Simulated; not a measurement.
Start from `C=[N][AlH][SH]` and change one atom or group to get `C=[N][AlH][SiH3]`.

PBE0-D4/def2-TZVP geometries, multiplicity 1. Each molecule was computed in one conformer, which needn't be the lowest.

| property | `C=[N][AlH][SH]` |
| --- | --- |
| HOMO–LUMO gap (ωB97M-V/def2-TZVPP) / eV | 10.06 |
| HOMO energy (B3LYP/def2-TZVPP) / eV | -6.52 |
| HOMO–LUMO gap (PBE/def2-TZVPP) / eV | 3.22 |
| HOMO energy (PBE/def2-TZVPP) / eV | -5.48 |
| size of the dipole moment (PBE/def2-TZVPP) / D | 1.42 |
| size of the dipole moment (B3LYP/def2-TZVPP) / D | 1.48 |

(1) Give the same properties after the change, and the shifts. (An estimate is asked.)

## Answers

(1) The program gave:
```
                                        property  `C=[N][AlH][SiH3]`  shift
         HOMO–LUMO gap (ωB97M-V/def2-TZVPP) / eV                9.62  -0.44
             HOMO energy (B3LYP/def2-TZVPP) / eV               -6.66  -0.14
             HOMO–LUMO gap (PBE/def2-TZVPP) / eV                3.47   0.25
               HOMO energy (PBE/def2-TZVPP) / eV               -5.64  -0.16
  size of the dipole moment (PBE/def2-TZVPP) / D                1.69   0.27
size of the dipole moment (B3LYP/def2-TZVPP) / D                1.67   0.19
```

With PBE0 the HOMO falls by 0.12 eV and the LUMO falls by 0.06 eV, so the gap widens by about 0.06 eV. PBE moves the HOMO by -0.16 eV and ωB97M-V by -0.17 eV. The zero-point energy changes by 39.2 kJ/mol with +6 modes. Dipoles are sizes alone; their direction can turn.

B3LYP here is the variant with VWN-RPA as its local correlation; programs differ in this.

Positive LUMOs are unbound, so they and the gaps depend on the basis.

Wall-clock times of runs on species here (8 to 10 atoms): PBE0-D4/def2-TZVPP single point (2 runs), 2.4 to 2.9 s each; B97M-V/def2-TZVPP single point (2 runs), 7 to 9 s each; wB97M-V/def2-TZVPP single point (2 runs), 9.5 to 11 s each; PBE0-D4/def2-TZVP vibrational analysis (2 runs), 87 s to 2.1 min each; PBE0-D4/def2-TZVP relaxation (2 runs), 17 s to 3.9 min each. They ran on 2 threads of AMD EPYC 7B13 or Intel Xeon 6975P-C. The hosts were shared, and the program was a development build.
